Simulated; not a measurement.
Program: an electronic-structure code.

input.yaml

```yaml
crystal:
  periodic: [false, false, false]
  atoms:
    - { symbol: Ge, position_ang: [0.209739, -0.573219, 0.167416] }
    - { symbol: H, position_ang: [0.685019, -0.756606, 1.619422] }
    - { symbol: O, position_ang: [1.495895, -0.779803, -1.042305] }
    - { symbol: H, position_ang: [1.206159, -1.415809, -1.725084] }
    - { symbol: O, position_ang: [-0.37959, 1.141444, 0.092026] }
    - { symbol: H, position_ang: [-0.312243, 1.503935, -0.81374] }
    - { symbol: O, position_ang: [-1.071052, -1.690521, -0.387193] }
    - { symbol: H, position_ang: [-1.900248, -1.583935, 0.115799] }
    - { symbol: Br, position_ang: [0.730418, 3.166641, 2.32851] }
    - { symbol: H, position_ang: [0.190202, 2.275374, 1.28565] }
basis:
  gaussian: { orbitals: def2-SVP }
hamiltonian:
  xc: pbe
neb:
  order_check: false
  images: 2
  f_tol: 0.05
  max_iterations: 8
  climbing: true
  final_atoms:
    - { symbol: Ge, position_ang: [0.209739, -0.573219, 0.167416] }
    - { symbol: H, position_ang: [0.685019, -0.756606, 1.619422] }
    - { symbol: O, position_ang: [1.495895, -0.779803, -1.042305] }
    - { symbol: H, position_ang: [1.206159, -1.415809, -1.725084] }
    - { symbol: O, position_ang: [-0.37959, 1.141444, 0.092026] }
    - { symbol: H, position_ang: [-0.312243, 1.503935, -0.81374] }
    - { symbol: O, position_ang: [-1.071052, -1.690521, -0.387193] }
    - { symbol: H, position_ang: [-1.900248, -1.583935, 0.115799] }
    - { symbol: Br, position_ang: [0.730418, 3.166641, 2.32851] }
    - { symbol: H, position_ang: [0.190202, 2.275374, 1.28565] }
  initial_path: idpp
```

Launched with:

```bash
$ dft run input.yaml --threads 4 --pin off --max-ram 5120MiB --backend cpu --events-out ev --progress --plain --runs-dir out
```

Q: What happens when this is run?

A: The input was rejected before any iteration.

```
Error: invalid value for `neb.final_atoms`: is identical to crystal.atoms — the two endpoints must differ for a path to exist
```

Cost: the PBE/def2-SVP path search behind this (10 atoms in its input) lasted 0.03 s of wall time on 4 threads of Arm Neoverse V1. The host was shared, and the program was a development build.
